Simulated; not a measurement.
Rb2+, 35 electrons, occupied as [Ar] 3d10 4s1 4p5 4f1 (not the ground configuration).

Calculated with a radial shooting solver on a logarithmic mesh with Libxc functionals: Dirac Kohn-Sham, BLYP, spin-unpolarised, spherical densities, point nucleus; open shells fill j = l - 1/2 first.

Energy parts (eV):
| part | energy |
|---|---|
| total | -81061.656 |
| kinetic | 83376.586 |
| electron-nucleus | -194694.851 |
| Hartree | 32984.977 |
| exchange-correlation | -2728.368 |

Orbitals (lengths in bohr, moments of r in powers of bohr; <r^-3> diverges for s and p1/2):
orbital,occ.,eigenvalue (eV),<r^4>,<r^-3>
1s1/2,2,-15063.36,0.00001234,-
2s1/2,2,-2039.043,0.002397,-
2p1/2,2,-1852.658,0.001631,-
2p3/2,4,-1791.821,0.001780,1567
3s1/2,2,-328.6298,0.1410,-
3p1/2,2,-261.8571,0.1562,-
3p3/2,4,-252.6982,0.1689,238.3
3d3/2,4,-135.7651,0.2282,31.89
3d5/2,6,-134.2060,0.2344,30.72
4s1/2,1,-58.7811,7.191,-
4p1/2,2,-42.1464,11.94,-
4p3/2,3,-41.0492,12.80,28.70
4d3/2,0,-18.3017,61.42,2.056
4d5/2,0,-18.2037,62.60,1.986
4f5/2,1,-6.2009,1640,0.02162
4f7/2,0,-6.2006,1641,0.02160
5s1/2,0,-16.8058,237.9,-
5p1/2,0,-12.8463,450.2,-
5p3/2,0,-12.6558,474.2,5.007

The highest occupied level is 4f5/2 at -6.201 eV. The configuration is held as typed, so some empty levels lie below it. Summed over all electrons, <r^2> = 54.46 bohr^2, which gives a Langevin (diamagnetic) susceptibility term of -43.1 x 10^-6 cm^3/mol. The density falls to 0.001 e/bohr^3 at r = 4.10 bohr.

Time and hardware: the run behind this took 0.1 s on one thread (processor not recorded).
